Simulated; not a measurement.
Basis sets compared for Cu(IH)(SH) (C₃H₅CuN₂S). Charge 0, multiplicity 1. Geometry r2SCAN-D4/def2-SVP. The program on 4 threads of Arm Neoverse V2 on a shared host; times are rough, and most runs start from earlier orbitals.

```xyz
12

Cu    0.953   -1.152   -1.519
C     0.142   -0.076   -0.231
N     0.040    1.285   -0.203
C    -0.633    1.754    0.910
C    -0.984    0.649    1.628
N    -0.504   -0.435    0.917
H     0.430    1.868   -0.935
H    -0.807    2.810    1.097
H    -1.524    0.552    2.566
H    -0.607   -1.404    1.195
S     1.898   -2.345   -3.028
H     1.595   -3.506   -2.396
```

The 6-31G sets use Cartesian d functions.

Binding counts from free atoms (Cu doublet, C triplet, N quartet, H doublet, S triplet) in the same basis, without a counterpoise term.

```csv
level,functions,energy (Eh),HOMO (eV),LUMO (eV),binding per atom (eV),wall time
HF/STO-3G,57,-2236.0321,-1.98,4.18,–,0.55 s
HF/6-31G,97,-2261.4618,-7.76,2.65,2.56,0.75 s
PBE-D4/def2-SVP,144,-2264.3898,-3.71,-1.16,4.39,1.9 s
PBE-D4/def2-TZVP,267,-2265.0300,-4.11,-1.45,4.30,3.7 s
PBE0-D4/def2-SVP,144,-2264.4320,-4.78,-0.31,4.23,2.4 s
PBE0-D4/def2-TZVP (with forces),267,-2265.0588,-5.15,-0.55,4.15,9.5 s
ωB97X-V/def2-TZVP,267,-2265.4040,-7.41,1.62,4.13,14 s
```

Problem. Estimate the rows for PBE-D4/def2-TZVPD, PBE0-D4/def2-TZVPD, ωB97X-V/def2-TZVPD.

Solution. 
```csv
level,functions,energy (Eh),HOMO (eV),LUMO (eV),binding per atom (eV),wall time
PBE-D4/def2-TZVPD,324,-2265.0351,-4.28,-1.57,4.31,6.5 s
PBE0-D4/def2-TZVPD,324,-2265.0629,-5.29,-0.69,4.16,9.5 s
ωB97X-V/def2-TZVPD,324,-2265.4078,-7.53,0.96,4.13,28 s
```
